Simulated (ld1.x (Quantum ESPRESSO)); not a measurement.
## B RRKJ: all-electron and pseudo phase curves

ld1.x (Quantum ESPRESSO) 7.5 input, shortened:

```
&input
   title='B', zed=5., rel=1, dft='PBESOL', iswitch=3,
   config='[He] 2s1 2p2 3d-2'
 /
 &inputp
   pseudotype=2, tm=.false., rho0=0.01, lloc=0,
   nlcc=.true., new_core_ps=.true.
 /
3
2P  2  1   2.00   0.00  4.20  4.20  0.0
3D  3  2  -2.00   0.35  3.30  3.30  0.0
2S  1  0   1.00   0.00  1.25  1.25  0.0
 &test
   configts(1)='2s1 2p2'
 /
```

The phase is arctan(r·u′/u) with u = r·R(r), unwrapped; energies in Ry, scanned from -3 to 5 Ry. A pole is an energy at which the radial function vanishes at the test radius. The pseudo phase is shifted by a multiple of π to meet the all-electron one at the reference energy, and phase errors are pseudo minus all-electron; the curves can meet again beyond the range given. Levels narrower than the energy grid can be missing from the lists of poles.

**Question.** For each channel, where are the poles, and over which energies does the pseudopotential scatter like the atom?

**Answer.**

| channel | radius (bohr) | reference energy (Ry) | poles, all-electron | poles, pseudo | unbroken range about the reference energy with phases within 0.05 rad | phase error 1 Ry above the reference energy (rad) |
| --- | --- | --- | --- | --- | --- | --- |
| s | 4.52 | -0.72 | -0.69, 1.11, 3.90 | -0.69, 1.11, 3.84 | below 2.2 | -0.006 |
| p | 4.52 | -0.30 | -0.23, 1.28, 3.80 | -0.23, 1.67, 4.87 | below 0.1 | +0.309 |
| d | 4.52 | 0.35 | 0.96, 3.00 | 0.97, 3.10 | below 1.7 | +0.005 |

Phases in the s channel:

```
E (Ry)  all-electron  pseudo
 -3.00         1.439   1.439
 -2.52         1.425   1.425
 -2.04         1.407   1.407
 -1.56         1.378   1.378
 -1.08         1.317   1.317
 -0.60        -1.751  -1.751
 -0.12        -2.042  -2.042
  0.36        -3.905  -3.911
  0.84        -4.616  -4.617
  1.32        -4.765  -4.767
  1.80        -4.910  -4.916
  2.28        -5.680  -5.796
  2.76        -7.583  -7.602
  3.24        -7.766  -7.773
  3.72        -7.835  -7.841
  4.20        -7.884  -7.891
  4.68        -7.939  -7.953
```

Run time: the run behind this took 1.1 s (wall time) on one thread (processor not recorded).
